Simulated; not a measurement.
Consider the formal loss of a carbene: `C=C(F)C[SiH3]` → `C=C(F)[SiH3]` + `[CH2]` (triplet).

Calculated with an electronic-structure code (gas phase, PBE0-D4/def2-TZVP geometries, no zero-point term in ΔE). CCSD(T)/CBS adds triple-zeta CCSD(T) − MP2 to the extrapolated MP2 energy (def2 sets, frozen cores). This one scheme is used for every species. Functionals use def2-TZVPP. B3LYP here is the variant with VWN-RPA as its local correlation; programs differ in this. Triplets are unrestricted, without spin–orbit coupling. One conformer a species, not always the lowest.

```json
{"level": "PBE-D4", "ΔE (kJ/mol)": "465.3", "difference from CCSD(T)/CBS": "7.1"}
{"level": "r2SCAN-D4", "ΔE (kJ/mol)": "439.0", "difference from CCSD(T)/CBS": "-19.2"}
{"level": "PBE0-D4", "ΔE (kJ/mol)": "459.5", "difference from CCSD(T)/CBS": "1.3"}
{"level": "B3LYP-D4", "ΔE (kJ/mol)": "450.4", "difference from CCSD(T)/CBS": "-7.8"}
{"level": "ωB97X-V", "ΔE (kJ/mol)": "470.1", "difference from CCSD(T)/CBS": "11.9"}
{"level": "ωB97M-V", "ΔE (kJ/mol)": "462.5", "difference from CCSD(T)/CBS": "4.3"}
{"level": "B2PLYP", "ΔE (kJ/mol)": "448.2", "difference from CCSD(T)/CBS": "-10.0"}
{"level": "PBE", "ΔE (kJ/mol)": "458.3", "difference from CCSD(T)/CBS": "0.1"}
{"level": "r2SCAN", "ΔE (kJ/mol)": "437.0", "difference from CCSD(T)/CBS": "-21.2"}
{"level": "PBE0", "ΔE (kJ/mol)": "453.5", "difference from CCSD(T)/CBS": "-4.7"}
{"level": "B3LYP", "ΔE (kJ/mol)": "439.5", "difference from CCSD(T)/CBS": "-18.7"}
{"level": "HF/def2-TZVPP", "ΔE (kJ/mol)": "311.1", "difference from CCSD(T)/CBS": "-147.1"}
{"level": "MP2/def2-TZVPP", "ΔE (kJ/mol)": "463.9", "difference from CCSD(T)/CBS": "5.7"}
{"level": "SCS-MP2/def2-TZVPP", "ΔE (kJ/mol)": "461.4", "difference from CCSD(T)/CBS": "3.2"}
{"level": "CCSD/def2-TZVPP", "ΔE (kJ/mol)": "437.2", "difference from CCSD(T)/CBS": "-21.0"}
{"level": "CCSD(T)/def2-TZVPP", "ΔE (kJ/mol)": "448.1", "difference from CCSD(T)/CBS": "-10.1"}
{"level": "HF/def2-QZVPP", "ΔE (kJ/mol)": "310.8", "difference from CCSD(T)/CBS": "-147.4"}
{"level": "MP2/def2-QZVPP", "ΔE (kJ/mol)": "469.5", "difference from CCSD(T)/CBS": "11.3"}
{"level": "SCS-MP2/def2-QZVPP", "ΔE (kJ/mol)": "468.4", "difference from CCSD(T)/CBS": "10.2"}
{"level": "HF/CBS(def2)", "ΔE (kJ/mol)": "310.8", "difference from CCSD(T)/CBS": "-147.4"}
{"level": "MP2/CBS(def2)", "ΔE (kJ/mol)": "473.9", "difference from CCSD(T)/CBS": "15.7"}
{"level": "CCSD/CBS(def2)", "ΔE (kJ/mol)": "447.3", "difference from CCSD(T)/CBS": "-10.9"}
{"level": "CCSD(T)/CBS", "ΔE (kJ/mol)": "458.2", "difference from CCSD(T)/CBS": "0"}
```

Largest T1 diagnostic among the species: 0.013.

The D4 term adds +10.9 kJ/mol with B3LYP and +6.0 kJ/mol with PBE0; it sums over pairs of atoms, weighted by their polarisabilities, and B3LYP, whose exchange is more repulsive, gets the larger term. In def2-TZVPP, CCSD(T) changes the Hartree–Fock value by +137.0 kJ/mol (the triples alone add +10.9 kJ/mol) and MP2 changes it by +152.8 kJ/mol. From PBE to PBE0 (25 % exact exchange), in def2-TZVPP and without D4, ΔE moves by −4.8 kJ/mol.

CCSD(T)/CBS has its own doubt, a few kJ/mol and more with outer-core shells, so smaller differences from it don't rank the levels.

Wall-clock times of runs on species here (3 to 12 atoms): PBE-D4/def2-TZVPP single point (3 runs), 0.5 to 3.1 s each on 2 to 4 threads; B3LYP-D4/def2-TZVPP single point (3 runs), 0.66 to 4.6 s each on 2 to 4 threads; B97M-V/def2-TZVPP single point (2 runs), 1.1 to 7.5 s each on 2 threads; wB97M-V/def2-TZVPP single point (3 runs), 1.6 to 12 s each on 2 to 4 threads; PBE0-D4/def2-TZVP relaxation (3 runs), 2.4 to 40 s each on 2 to 4 threads; CCSD(T)/def2-TZVPP single point (3 runs), 1 s to 3.1 min each on 2 to 4 threads. They ran on various AMD EPYC and Arm Neoverse processors. The hosts were shared, and the program was a development build.
